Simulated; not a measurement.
The structure below was handed to an optimiser as a first guess. C2H8Ge2 (intended: SMILES C=[CH][GeH2][GeH3]), every atom displaced at random, sigma 0.45 A.

```xyz
12

C     -2.6437    -0.7221     0.0618
C     -0.9321    -0.3161    -0.3406
Ge     0.0135     0.9701     0.0139
Ge     2.8663     0.3173    -0.0112
H     -3.5309    -1.0351    -0.4794
H     -3.8038    -0.2096     0.4108
H     -0.6719    -1.8830    -0.2921
H      0.4253     1.7176    -1.2373
H     -0.7475     1.2932     1.3285
H      2.7684    -1.2114     1.1770
H      3.5193     1.8936     0.0791
H      2.7370    -0.8144    -0.7105
```
Charge 0, spin multiplicity 1.

The numbers are results of PBE/def2-TZVP, restricted, not measurements.

After 23 energy evaluations the energy has fallen by 298.5 kcal/mol and the intended bonds are there. Against the start: Newly counted as bonds: C1–H6 (1.32 → 1.09 Å), C2–H7 (1.59 → 1.10 Å), Ge3–Ge4 (2.93 → 2.44 Å), Ge4–H10 (1.94 → 1.55 Å). The end point (C1): minimum.

Final geometry:
Distances (Å): C1–C2 1.338, C1–H5 1.094, C1–H6 1.094, C2–Ge3 1.954, C2–H7 1.095, Ge3–Ge4 2.443, Ge3–H8 1.553, Ge3–H9 1.551, Ge4–H10 1.548, Ge4–H11 1.549, Ge4–H12 1.549; angles (°): C2–C1–H5 121.8, C2–C1–H6 122.1, H5–C1–H6 116.1, C1–C2–Ge3 123.6, C1–C2–H7 119.1, Ge3–C2–H7 117.3, C2–Ge3–Ge4 111.1, C2–Ge3–H8 109.9, C2–Ge3–H9 108.3, Ge4–Ge3–H8 108.6, Ge4–Ge3–H9 110.2, H8–Ge3–H9 108.7, Ge3–Ge4–H10 110.6, Ge3–Ge4–H11 110.9, Ge3–Ge4–H12 110.4, H10–Ge4–H11 108.4, H10–Ge4–H12 108.2, H11–Ge4–H12 108.1.

Bonds are judged by distance (1.2 times the sum of covalent radii, 1.32 for bridging hydrogen, 1.5 where pieces are held stiffly; atoms across a flat four-ring of two O, N, S or halogen bridges, and doubly bridged s-block atoms, are not joined).
